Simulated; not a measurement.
Q: Ac3+, 86 electrons, occupied as [Rn]. All-electron calculation, Dirac Kohn-Sham, PBEsol, spin-unpolarised, spherical densities, point nucleus. Program: a radial shooting solver on a logarithmic mesh with Libxc functionals.

Spin-orbit splittings of the eigenvalues, e(l+1/2) - e(l-1/2), with zeta = 2 splitting/(2l+1) and mean radii in bohr:

| shell | occ. | splitting (eV) | zeta (eV) | <r> j=l-1/2 | <r> j=l+1/2 |
|---|---|---|---|---|---|
| 2p | 6 | 3250 | 2166 | 0.04833 | 0.05815 |
| 3p | 6 | 742.0 | 494.7 | 0.1455 | 0.1633 |
| 3d | 10 | 153.0 | 61.22 | 0.1411 | 0.1463 |
| 4p | 6 | 190.2 | 126.8 | 0.3366 | 0.3725 |
| 4d | 10 | 35.24 | 14.10 | 0.3711 | 0.3820 |
| 4f | 14 | 8.876 | 2.536 | 0.3761 | 0.3817 |
| 5p | 6 | ? | ? | 0.7477 | 0.8280 |
| 5d | 10 | 6.191 | 2.476 | 0.9445 | 0.9741 |
| 6p | 6 | 7.082 | 4.721 | 1.776 | 1.982 |

Estimate the 5p splitting.

A: 42.78 eV (zeta = 28.52 eV).

The calculation behind this needed 0.18 s of wall time on one thread (processor not recorded).
